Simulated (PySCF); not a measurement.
H₅NO₃Si. Atoms are numbered in the order given.

```xyz
10

N      1.5912    -0.5831    -0.1390
Si    -0.0145     0.0095    -0.0161
O     -0.0285     1.2826     1.0504
O     -0.6131     0.5823    -1.4427
O     -1.0050    -1.2401     0.4486
H      1.7562    -1.4349    -0.6662
H      2.3433     0.0809    -0.2943
H      0.3730     1.1269     1.9102
H     -1.5121     0.9249    -1.4174
H     -0.7236    -1.7478     1.2153
```

Coordinates come from a ωB97X-D3(BJ)/def2-SVP optimisation. The geometry has at least one imaginary mode, so it is a saddle point at that level. Other conformers were not sampled.

Calculation: CAM-B3LYP/def2-TZVP (PySCF).

ESP charges are fitted to the potential on shells at 1.4 to 2.0 van der Waals radii. Atomic charges (e):

| atom | Mulliken | IAO | ESP fit | meta-Löwdin |
|---|---|---|---|---|
| N1 | -0.62 | -0.89 | -1.22 | -0.77 |
| Si2 | 0.76 | 1.67 | 1.28 | … |
| O3 | -0.52 | -0.82 | -0.77 | … |
| O4 | -0.53 | -0.81 | -0.73 | … |
| O5 | -0.52 | -0.82 | -0.77 | … |
| H6 | 0.24 | 0.27 | 0.44 | 0.24 |
| H7 | 0.24 | 0.27 | 0.44 | 0.24 |
| H8 | 0.32 | 0.37 | 0.44 | … |
| H9 | 0.33 | 0.37 | 0.45 | … |
| H10 | 0.32 | 0.37 | 0.44 | … |

Complete the blanks. (The exact figures need the calculation; the answer reports its results.)


- Si2, meta-Löwdin: 1.53
- O3, meta-Löwdin: -0.77
- O4, meta-Löwdin: -0.76
- O5, meta-Löwdin: -0.77
- H8, meta-Löwdin: 0.35
- H9, meta-Löwdin: 0.36
- H10, meta-Löwdin: 0.35

Computed Mayer and Wiberg (Löwdin basis) orders of the bonds:
| bond | Mayer | Wiberg |
|---|---|---|
| N1–Si2 | 1.16 | 1.50 |
| Si2–O3 | 1.17 | 1.62 |
| Si2–O4 | 1.21 | 1.65 |
| Si2–O5 | 1.17 | 1.62 |
| N1–H6 | 0.92 | 0.95 |
| N1–H7 | 0.92 | 0.95 |
| O3–H8 | 0.88 | 1.02 |
| O4–H9 | 0.88 | 1.02 |
| O5–H10 | 0.88 | 1.02 |
